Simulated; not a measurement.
Cartesian coordinates (Å):
```xyz
5

N      0.4627     0.2322    -0.0887
C     -0.6514    -0.3330     0.1267
O     -1.6351    -0.8320     0.3165
H      1.2746    -0.3224    -0.3643
H      0.5531     1.2441     0.0140
```
Charge +1, spin multiplicity 1.

The numbers are results of frozen-core CCSD(T)/cc-pVTZ // M06-2X/def2-TZVP run with an electronic-structure code, not measurements.

```json
{
  "HF energy": "-168.12565 Ha",
  "MP2 correlation energy": "-0.56778 Ha"
}
```

Task: Estimate the CCSD correlation energy, the (T) correction, the total energy and the T1 diagnostic.

Result: 
```json
{
 "CCSD correlation energy": "-0.57094 Ha",
 "(T) correction": "-0.02595 Ha",
 "CCSD(T) total energy": "-168.72254 Ha",
 "T1 diagnostic": "0.016"
}
```
